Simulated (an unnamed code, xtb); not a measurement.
Final energies of C2H10OSi2 (drawn as COC[SiH2][SiH3]), multiplicity 1 in kcal/mol relative to the start "force-field geometry of the drawing", each level at its own relaxed geometry (xtb for GFN2-xTB, else the unnamed code in def2-TZVP; the unnamed code runs restricted). Saddle points were followed down their imaginary modes. A star marks a level that ends at another structure (bonds, symmetry or shape) than PBE0. A few starts can't show that the lowest structure is among them.

The structure taken as zero, at PBE0/def2-TZVP:

```xyz
15

C      2.4768    -0.3895    -0.4520
O      1.2072     0.1795    -0.2731
C      0.5232    -0.3559     0.8348
Si    -1.1584     0.5058     0.9872
Si    -2.3204     0.4196    -1.0436
H      3.1216    -0.2107     0.4195
H      2.4093    -1.4737    -0.6174
H      2.9265     0.0771    -1.3290
H      1.1021    -0.2165     1.7621
H      0.3722    -1.4415     0.7186
H     -0.9708     1.9202     1.4128
H     -1.9316    -0.1978     2.0505
H     -2.3818    -0.9843    -1.5362
H     -1.6612     1.2597    -2.0768
H     -3.7146     0.9079    -0.8575
```
Charge 0, spin multiplicity 1.

Some of these ends are very flat (a mode under 20 cm⁻¹), so their symmetry is not resolved and earns no star.

```csv
start,ends at PBE0 as,GFN2-xTB,PBE,PBE0
force-field geometry of the drawing,same bonds (C1),0.0,0.0,0.0
"torsions set: C1-O2-C3-Si4 = 0 deg, O2-C3-Si4-Si5 = -120 deg, H6-C1-O2-C3 = 180 deg","same bonds (C1); against the zero: another conformation, O–C–Si–Si torsions 176° against 52°",1.1*,1.3,1.7
"torsions set: C1-O2-C3-Si4 = 120 deg, O2-C3-Si4-Si5 = 0 deg, H6-C1-O2-C3 = 120 deg",same bonds (C1); against the zero: nearly the same geometry,0.0,1.3*,0.0
flat 2D drawing with 0.05 A of noise,"same bonds (C1); against the zero: another conformation, C–O–C–Si torsions 71° against 179°",0.0*,1.3,1.5
"torsions set: C1-O2-C3-Si4 = 180 deg, O2-C3-Si4-Si5 = 180 deg, H6-C1-O2-C3 = -60 deg","same bonds (Cs); against the zero: another conformation, O–C–Si–Si torsions 180° against 52°",1.6,0.3,0.4
"torsions set: C1-O2-C3-Si4 = -60 deg, O2-C3-Si4-Si5 = 120 deg, H6-C1-O2-C3 = 60 deg","same bonds (C1); against the zero: another conformation, C–O–C–Si torsions 84° against 179°",2.1,1.7,2.1
"torsions set: C1-O2-C3-Si4 = 60 deg, O2-C3-Si4-Si5 = 120 deg, H6-C1-O2-C3 = 180 deg","same bonds (C1); against the zero: another conformation, O–C–Si–Si torsions 177° against 52°",2.4,1.3,1.7
```

* torsions set: C1-O2-C3-Si4 = 0 deg, O2-C3-Si4-Si5 = -120 deg, H6-C1-O2-C3 = 180 deg, GFN2-xTB: same bonds (C1); against PBE0: another conformation, O–C–Si–Si torsions 35° against 176°.
* torsions set: C1-O2-C3-Si4 = 120 deg, O2-C3-Si4-Si5 = 0 deg, H6-C1-O2-C3 = 120 deg, PBE: same bonds (C1); against PBE0: another conformation, C–O–C–Si torsions 71° against 179°.
* flat 2D drawing with 0.05 A of noise, GFN2-xTB: same bonds (C1); against PBE0: sorted bond angles differing by up to 12°; C–O–C–Si torsions 178° against 71°.

torsions set: C1-O2-C3-Si4 = 120 deg, O2-C3-Si4-Si5 = 0 deg, H6-C1-O2-C3 = 120 deg at PBE0: On the way the run lingered on a plateau 5.72 kcal/mol above its end.
